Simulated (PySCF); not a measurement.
Dy(IV) with different ligands

Computed with PySCF 2.14.0, PBE0, def2-SVP on the ligands, density fitting, scalar-relativistic core potentials, no spin-orbit coupling, vacuum. The metal has lcecp-2-SVP with ECP54. Each complex is relaxed within the symmetry of a template of the same shape. Distances are means of the shortest metal–ligand contacts, charges and spins Mulliken's; removal energies are rigid, with the ligand's formal charge and no counterpoise, so too large; for an anion taken off a cation in vacuum most of it is the attraction of opposite charges, and multiply charged cations can part far more cheaply with an electron moved from ligand to metal. lcecp potentials hold a fixed number of 4f electrons in the core, out of states, spins and gaps. Ligands: NC cyanide bound by N.

```json
{"complex": "[Dy(SH)3]+", "point group": "C3", "M–first ligand (Å)": "2.413", "charge on M (e)": "0.81", "removal of one first-named ligand (eV)": "15.42", "strongest infrared band, degenerate modes summed (cm⁻¹)": "2674", "unstable modes (below −25 cm⁻¹)": "0"}
{"complex": "[Dy(OH)3]+", "point group": "C3v", "M–first ligand (Å)": "1.916", "charge on M (e)": "1.52", "removal of one first-named ligand (eV)": "18.63", "strongest infrared band, degenerate modes summed (cm⁻¹)": "3906", "unstable modes (below −25 cm⁻¹)": "0"}
{"complex": "[Dy(NH2)3]+", "point group": "C3v", "M–first ligand (Å)": "2.030", "charge on M (e)": "1.20", "removal of one first-named ligand (eV)": "17.96", "strongest infrared band, degenerate modes summed (cm⁻¹)": "–", "unstable modes (below −25 cm⁻¹)": "not given"}
{"complex": "[Dy(NC)3]+", "point group": "C3v", "M–first ligand (Å)": "2.031", "charge on M (e)": "1.69", "removal of one first-named ligand (eV)": "15.07", "strongest infrared band, degenerate modes summed (cm⁻¹)": "2008", "unstable modes (below −25 cm⁻¹)": "0"}
{"complex": "[Dy(CH3)3]+", "point group": "C3h", "M–first ligand (Å)": "2.205", "charge on M (e)": "1.27", "removal of one first-named ligand (eV)": "16.43", "strongest infrared band, degenerate modes summed (cm⁻¹)": "–", "unstable modes (below −25 cm⁻¹)": "4"}
```

A further member has point group C3v, M–first ligand (Å) 2.160, charge on M (e) 1.52, removal of one first-named ligand (eV) 15.05, strongest infrared band, degenerate modes summed (cm⁻¹) 2257, unstable modes (below −25 cm⁻¹) 0. Which complex is it?

[Dy(CN)3]+. Other answers can fit too; this one was computed.

Members with unstable modes aren't minima as they stand: saddle points kept by symmetry or, where the modes are soft, flat surfaces and noise. Moved off a saddle point of the template and relaxed again: [Dy(SH)3]+, [Dy(CN)3]+, [Dy(NH2)3]+, [Dy(NC)3]+. One start shape was tried for each, so a minimum needn't be the lowest isomer. Oxidation states forced by the potential, rare, strongly oxidising or of another configuration in reality: [Dy(SH)3]+, [Dy(CN)3]+, [Dy(OH)3]+, [Dy(NH2)3]+, [Dy(NC)3]+, [Dy(CH3)3]+.

Time and hardware: 23 timed runs behind this (inputs of 7 to 13 atoms) took 0.6 s to 4.1 min of wall time each (median 32 s), on 2 threads of various AMD EPYC, Arm Neoverse and Intel Xeon processors. The hosts were shared, so the times are rough.
